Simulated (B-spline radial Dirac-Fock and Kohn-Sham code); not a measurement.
**Auger decay of the 2p1/2 hole in Fm³⁺**

System: fermium as Fm³⁺, configuration [Rn] 5f11, inside a Watson sphere of charge -3 and radius 2.4 Å (a model of the Madelung potential; inside it an electron's potential energy is raised by 18.0 eV).

Level of theory: a relativistic independent-particle model: LDA orbitals of the hole state, radiative multipoles to third order, Auger rates from the Coulomb interaction with a continuum orbital, Dirac-Fock energies; a radial B-spline solver. Kinetic energies are configuration averages from the vacuum level; the two-hole energies are estimated from single-hole states.

```
transition  kinetic energy (eV)  width (meV)  share (%)
   L2-L3M3                208.9          218        3.7
   L2-L3M4                844.9         1300       22.3
   L2-L3M5               1119.5          279        4.8
   L2-L3N2               3930.1          271        4.7
   L2-L3N3               4315.3         48.9        0.8
   L2-L3N4               4625.2          269        4.6
   L2-L3N5               4695.8         60.9        1.0
   L2-L3O2               5351.8         64.7        1.1
   L2-L3O4               5576.5         57.2        1.0
   L2-M1M2              12526.9          166        2.8
   L2-M2M2              12931.0          162        2.8
   L2-M2M3              14321.7          368        6.3
   L2-M2M4              14982.1          157        2.7
   L2-M2M5              15231.9          215        3.7
   L2-M3M4              16350.5          176        3.0
   L2-M4M4              16998.5          118        2.0
   L2-M4M5              17259.5          472        8.1
   L2-M2N2              18023.3         72.7        1.2
   L2-M2N3              18401.5         97.2        1.7
   L2-M2N5              18781.0         56.6        1.0
   L2-M3N2              19391.0         64.2        1.1
   L2-M4N4              20745.0         51.2        0.9
   L2-M4N5              20811.1          113        1.9
   L2-M5N4              21003.5         82.9        1.4
```

Coster-Kronig rates are the weakest part of this model and often come out 1.5 to 2.5 times too large. The listed channels hold 85 % of the non-radiative rate. Summed by principal shells, of 5.83 eV in all: LMM 32.8 %, LLM 30.8 %, LMN 15.0 %, LLN 12.1 %, LMO 3.4 %, LLO 2.7 %.

Values without a named source are computed, but for edge energies of neutral atoms, which are taken from tables.
